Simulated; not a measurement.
A nudged elastic band was laid between two geometries of CH₈ClNOSi₂ (14 atoms, charge 0, multiplicity 1).

The calculation used RKS r2SCANh-D4/6-31G.

```
movable images  : 7
climbing image  : yes
spring          : 5.0 eV/Å²
optimiser       : quadratic models (default)
start path      : through a guess of the saddle point
force threshold : 0.03 eV/Å
iteration limit : 60
end points      : relaxed
```

Initial state:

```xyz
14
Properties=species:S:1:pos:R:3
N -1.770 0.276 0.208
Si -0.060 -0.015 0.303
Si 0.456 -2.307 0.363
Cl 0.841 0.867 2.171
C 0.687 1.182 -1.001
O 0.107 2.501 -0.758
H -2.087 1.176 -0.128
H -2.474 -0.284 0.659
H 1.924 -2.487 0.595
H 0.076 -2.935 -0.946
H -0.318 -2.963 1.466
H 1.782 1.206 -0.979
H 0.361 0.900 -2.004
H 0.462 2.857 0.081
```

Final state:

```xyz
14
Properties=species:S:1:pos:R:3
N -1.919 0.039 0.141
Si -0.185 -0.094 0.027
Si 0.472 -2.310 0.469
Cl 0.611 1.181 1.936
C 0.540 0.917 -1.325
O 0.843 2.350 -0.737
H -2.427 0.698 -0.429
H -2.473 -0.432 0.838
H 1.924 -2.355 0.833
H 0.244 -3.163 -0.746
H -0.347 -2.865 1.599
H 1.495 0.623 -1.754
H 0.248 3.027 -1.091
H 0.959 2.354 0.268
```

**Question.** Which bonds break or form, and what moves?

**Answer.** Bonds broken: C5–H13. Bonds formed: O6–H13.

**Question.** What energy profile does the band end with?

**Answer.** The run converged. The highest image is number 6 of 0 to 8, 3.55 eV above the first end and 0.38 eV above the last; the last end lies 3.17 eV above the first. The profile has 2 maxima (images 2, 6) with wells between them (image 4): this band takes more than one step, which may be the mechanism or a detour left from its start path. Neighbouring images differ by up to 3.4 eV, so the band resolves the path poorly. A vibrational analysis at the climbing image gives one clearly imaginary mode, 1073i cm⁻¹: a first-order saddle point. The orbitals stay closed-shell, which can raise the energy where a bond breaks towards radicals; this wasn't checked here. Limits of this set-up: no polarisation functions.

```
image  path coordinate (Å)  energy (eV)  C5–H13 (Å)  O6–H13 (Å)
    0                 0.00         0.00        1.09        2.04
    1                 1.15         0.05        1.09        2.04
    2                 2.29         0.16        1.09        2.03
    3                 3.44         0.10        1.10        2.12
    4                 4.59         0.06        1.10        2.13
    5                 5.73         0.11        1.10        2.07
    6                 6.88         3.55        1.54        1.06
    7                 7.87         3.19        2.12        0.97
    8                 8.85         3.17        2.14        0.97
```

**Question.** What is the geometry of the highest image?

**Answer.** 
```xyz
14
Properties=species:S:1:pos:R:3:forces:R:3
N -2.049 -0.108 -0.022 0.00 0.00 0.00
Si -0.321 -0.007 0.128 0.00 0.00 0.00
Si 0.542 -2.155 0.604 0.00 0.00 0.00
Cl 0.390 1.164 1.973 0.00 0.00 0.00
C 0.166 1.208 -1.228 0.00 0.00 0.00
O 1.500 2.244 -0.681 0.00 0.00 0.00
H -2.568 0.669 -0.404 0.00 0.00 0.00
H -2.610 -0.851 0.363 0.00 0.00 0.00
H 2.005 -2.039 0.900 0.00 0.00 0.00
H 0.348 -3.051 -0.586 0.00 0.00 0.00
H -0.164 -2.755 1.784 0.00 0.00 0.00
H 0.627 0.804 -2.135 0.00 0.00 0.00
H 0.577 2.666 -0.975 0.00 0.00 0.00
H 1.545 2.182 0.308 0.00 0.00 0.00
```

Time of the run: 15 min on 2 threads of Intel(R) Xeon(R) Platinum 8488C (Sapphire Rapids), on a shared host, peak memory 0.27 GiB.
